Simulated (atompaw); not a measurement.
Pseudopotential generation for praseodymium: PAW (atompaw), PBEsol, scalar-relativistic.

| Quantity | Value |
| --- | --- |
| Element | praseodymium |
| Generator | atompaw 4.2.0.5 |
| Type | PAW |
| Functional | PBEsol |
| Relativity | scalar-relativistic |
| Frozen core | [Kr] 4d10 4f2 |
| Valence charge | 11 |
| Reference configuration | 5s2 5p6 5d1 6s2 6p0 |
| Partial waves | 5s (bound): rc 2.20 bohr; 6s (bound): rc 2.75 bohr; 5p (bound): rc 2.80 bohr; 6p (bound, empty): rc 2.55 bohr; 5d (bound): rc 3.00 bohr; 5d channel at 3.25 Ry: rc 3.00 bohr |
| Local potential | troulliermartins scheme with l = 3 at 0 Ry, radius 2.60 bohr |
| Core correction | smooth core density matched at 1.50 bohr |
| Augmentation charge | besselshape compensation charge, radius 2.20 bohr; PAW radius 3.00 bohr; waves and projectors: custom rrkj gramschmidtortho |

All-electron outer shells of the reference configuration (PBEsol, scalar-relativistic, ld1.x):

```json
{"shell": "4d", "level (eV)": "-116.78", "outermost node (bohr)": "0.30", "outermost maximum (bohr)": "0.64"}
{"shell": "5s", "level (eV)": "-42.19", "outermost node (bohr)": "0.73", "outermost maximum (bohr)": "1.33"}
{"shell": "5p", "level (eV)": "-23.97", "outermost node (bohr)": "0.79", "outermost maximum (bohr)": "1.51"}
{"shell": "4f", "level (eV)": "-6.26", "outermost node (bohr)": "–", "outermost maximum (bohr)": "0.68"}
{"shell": "6s", "level (eV)": "-3.83", "outermost node (bohr)": "1.77", "outermost maximum (bohr)": "3.66"}
{"shell": "5d", "level (eV)": "-3.02", "outermost node (bohr)": "0.90", "outermost maximum (bohr)": "2.11"}
{"shell": "6p", "level (eV)": "-1.33", "outermost node (bohr)": "2.11", "outermost maximum (bohr)": "4.82"}
```

**Question.** Does this generation succeed?

**Answer.** No. atompaw 4.2.0.5 stopped with "atompaw: The overlap operator has at least one negative eigenvalue!": the overlap operator built from these waves and projectors is not positive definite.

Run time: the atompaw run behind this lasted 8.6 s of wall time on one thread (processor not recorded).
